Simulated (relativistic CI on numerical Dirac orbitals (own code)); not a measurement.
**Electric-dipole lines of Bh XXXVII**

Method of calculation: Dirac-Coulomb-Breit CI, orbitals from a KLI potential per configuration, model QED (radiative potential, 1s self-energy scaled to tabulated hydrogen-like ionisation energies), unscaled Slater integrals (own radial code, finite nucleus).

Configurations in the expansion (outside the closed core [Kr] 4d10 4f14): 5s²5p⁶5d³, 5s²5p⁶5d²5f, 5s²5p⁵5d⁴, 5s²5p⁶5d²5g, 5s²5p⁶5d²6s, 5s5p⁶5d⁴, 5s²5p⁶5d5f6s, 5s²5p⁶5d²6p, 5s5p⁶5d³5f, 5s²5p⁶5d5f5g, 5s²5p⁶5d5f², 5s²5p⁶5f³, 5s²5p⁶5f²5g, 5s²5p⁶5f²6s, 5s²5p⁶5f²6p, 5s²5p⁶5d5g², 5s²5p⁶5f5g², 5s²5p⁶5g³, 5s²5p⁶5g²6s, 5s²5p⁶5g²6p, 5s²5p⁶5d6s², 5s²5p⁶5f6s², 5s²5p⁶5g6s², 5s²5p⁶6s²6p, 5p⁶5d⁵, 5p⁵5d⁶, 5s²5p⁶5d5f6p, 5s²5p⁶5f5g6p, 5s²5p⁶5f6s6p, 5s²5p⁶5f6p². Double excitations out of closed p, d and f shells are left out; levels of such configurations are missing from the list, as are those of other unlisted configurations, and high levels can miss mixing partners. These lack a partner that the ground configuration has and come out too high: 5s5p⁶5d³5f.

```
λ vac (Å)                  Lower                      Upper   A (s⁻¹)  log gf  S velocity/length
   51.228    5s²5p⁶5d³ ²G7/2 [5]   5s²5p⁶5d²5f ⁴F°9/2 [180]  1.40e+12    0.74               0.76
   51.396    5s²5p⁶5d³ ²G7/2 [5]   5s²5p⁶5d²5f ²G°9/2 [178]  7.68e+11    0.48               0.76
   51.407    5s²5p⁶5d³ ²D3/2 [1]   5s²5p⁶5d²5f ²F°5/2 [110]  5.84e+12    1.14               0.75
   51.477    5s²5p⁶5d³ ⁴F5/2 [2]   5s²5p⁶5d²5f ²D°5/2 [168]  7.47e+11    0.25               0.76
   51.703    5s²5p⁶5d³ ⁴F5/2 [2]   5s²5p⁶5d²5f ²G°7/2 [165]  2.40e+12    0.89               0.75
   51.716    5s²5p⁶5d³ ²H9/2 [6]  5s²5p⁶5d²5f ²I°11/2 [174]  5.39e+12    1.41               0.75
   51.821    5s²5p⁶5d³ ⁴P3/2 [3]   5s²5p⁶5d²5f ²D°5/2 [168]  1.49e+12    0.56               0.75
   51.912    5s²5p⁶5d³ ⁴P1/2 [4]   5s²5p⁶5d²5f ⁴D°1/2 [171]  3.52e+12    0.45               0.78
   51.915    5s²5p⁶5d³ ⁴F5/2 [2]   5s²5p⁶5d²5f ⁴F°5/2 [162]  1.96e+12    0.68               0.76
   52.051    5s²5p⁶5d³ ⁴P3/2 [3]   5s²5p⁶5d²5f ⁴F°3/2 [164]  2.83e+12    0.66               0.78
   52.099    5s²5p⁶5d³ ²D3/2 [1]    5s²5p⁶5d²5f ²D°3/2 [99]  3.32e+12    0.73               0.80
   52.194    5s²5p⁶5d³ ²D5/2 [7]   5s²5p⁶5d²5f ²F°7/2 [187]  1.02e+12    0.52               0.80
   52.203    5s²5p⁶5d³ ²G7/2 [5]   5s²5p⁶5d²5f ²H°9/2 [169]  2.62e+12    1.03               0.74
   52.225    5s²5p⁶5d³ ²H9/2 [6]   5s²5p⁶5d²5f ²H°9/2 [169]  7.13e+11    0.46               0.70
   52.419    5s²5p⁶5d³ ⁴P1/2 [4]   5s²5p⁶5d²5f ⁴F°3/2 [164]  1.17e+12    0.29               0.74
   52.460    5s²5p⁶5d³ ²G7/2 [5]   5s²5p⁶5d²5f ²G°7/2 [165]  2.06e+12    0.83               0.76
   52.853    5s²5p⁶5d³ ²D5/2 [7]   5s²5p⁶5d²5f ²F°5/2 [179]  1.29e+12    0.51               0.75
   52.982    5s²5p⁶5d³ ²D3/2 [1]    5s²5p⁶5d²5f ⁴D°3/2 [93]  1.11e+12    0.27               0.78
   53.071    5s²5p⁶5d³ ²D5/2 [7]   5s²5p⁶5d²5f ²F°7/2 [176]  9.57e+11    0.51               0.78
   53.080    5s²5p⁶5d³ ⁴F7/2 [8]   5s²5p⁶5d²5f ⁴G°9/2 [200]  2.44e+12    1.01               0.74
   53.095    5s²5p⁶5d³ ⁴F7/2 [8]   5s²5p⁶5d²5f ²F°7/2 [199]  1.68e+12    0.75               0.76
   53.386    5s²5p⁶5d³ ²D5/2 [7]   5s²5p⁶5d²5f ²F°5/2 [173]  9.91e+11    0.40               0.76
   53.487    5s²5p⁶5d³ ⁴F9/2 [9]   5s²5p⁶5d²5f ⁴G°9/2 [200]  1.92e+12    0.92               0.74
   53.737    5s²5p⁶5d³ ²D5/2 [7]   5s²5p⁶5d²5f ²F°7/2 [170]  1.13e+12    0.59               0.79
   53.987   5s²5p⁶5d³ ⁴P5/2 [12]   5s²5p⁶5d²5f ²F°7/2 [199]  9.24e+11    0.51               0.75
   54.415    5s²5p⁶5d³ ⁴F5/2 [2]   5s²5p⁶5d²5f ²G°7/2 [140]  7.91e+11    0.45               0.76
   54.724    5s²5p⁶5d³ ⁴P3/2 [3]   5s²5p⁶5d²5f ²F°5/2 [142]  8.22e+11    0.35               0.75
   54.855    5s²5p⁶5d³ ²H9/2 [6]   5s²5p⁶5d²5f ⁴F°9/2 [145]  9.04e+11    0.61               0.74
   54.993    5s²5p⁶5d³ ⁴P3/2 [3]   5s²5p⁶5d²5f ²S°1/2 [138]  2.07e+12    0.27               0.74
   54.997    5s²5p⁶5d³ ²H9/2 [6]   5s²5p⁶5d²5f ⁴F°9/2 [144]  1.12e+12    0.70               0.75
   55.253    5s²5p⁶5d³ ²G7/2 [5]   5s²5p⁶5d²5f ²G°7/2 [140]  7.07e+11    0.41               0.78
   57.964   5s²5p⁶5d³ ⁴P5/2 [12]   5s²5p⁶5d²5f ²F°7/2 [187]  1.17e+12    0.67               0.80
   58.097    5s²5p⁶5d³ ⁴F9/2 [9]   5s²5p⁶5d²5f ⁴F°9/2 [180]  7.03e+11    0.55               0.77
   58.778    5s²5p⁶5d³ ⁴F7/2 [8]   5s²5p⁶5d²5f ²F°7/2 [170]  7.61e+11    0.50               0.77
   59.450    5s²5p⁶5d³ ⁴F9/2 [9]  5s²5p⁶5d²5f ²H°11/2 [167]  7.31e+11    0.67               0.75
   59.896    5s²5p⁶5d³ ⁴F5/2 [2]    5s²5p⁶5d²5f ⁴D°5/2 [94]  4.96e+11    0.20               0.74
   60.357  5s²5p⁶5d³ ²H11/2 [13]  5s²5p⁶5d²5f ²H°11/2 [167]  1.29e+12    0.93               0.70
   60.881    5s²5p⁶5d³ ⁴F9/2 [9]   5s²5p⁶5d²5f ⁴D°7/2 [156]  1.14e+12    0.70               0.70
   60.948  5s²5p⁶5d³ ²H11/2 [13]     5s²5p⁵5d⁴ ²G°9/2 [161]  1.07e+12    0.78               0.66
   61.244  5s²5p⁶5d³ ²H11/2 [13]  5s²5p⁶5d²5f ²K°13/2 [160]  5.32e+11    0.62               0.72
   61.532    5s²5p⁶5d³ ²G7/2 [5]    5s²5p⁶5d²5f ²F°7/2 [92]  4.89e+11    0.35               0.70
   61.563    5s²5p⁶5d³ ²H9/2 [6]    5s²5p⁶5d²5f ²F°7/2 [92]  7.57e+11    0.54               0.66
   62.744    5s²5p⁶5d³ ²H9/2 [6]   5s²5p⁶5d²5f ⁴I°11/2 [86]  3.51e+11    0.40               0.69
   62.931    5s²5p⁶5d³ ²G7/2 [5]      5s²5p⁵5d⁴ ²F°5/2 [84]  5.89e+11    0.32               0.60
   64.362    5s²5p⁶5d³ ²H9/2 [6]      5s²5p⁵5d⁴ ²H°9/2 [79]  3.74e+11    0.37               0.58
```

Terms are leading LS components. Brackets give the number of a level in order of energy, since labels repeat. The list gives strong lines, with weight on those to low levels, among the lowest 200 of 2680 levels, so that lines to higher ones, which can be the strongest, are missing. Levels whose partners in the same complex of configurations lie outside the list can be far off, and so can their lines. Rates are taken at the computed energies, electric ones in the length gauge. A velocity-to-length ratio far from 1 marks an uncertain rate.

At this charge energies of transitions that change n are usually good to better than 1 %, and those within a shell (Δn = 0) to a few per cent. Terms inside the open d or f shell come out 10 to 20 % too wide with unscaled integrals.

LS names give the leading component of a level, which can be under half, so a name can repeat, a term be missing and a line seem to break the LS rules.

Run time: the calculation behind this took 2.4 s of wall time on one thread of Intel Xeon 6975P-C (Granite Rapids). The host was shared with other jobs, which can slow a run.
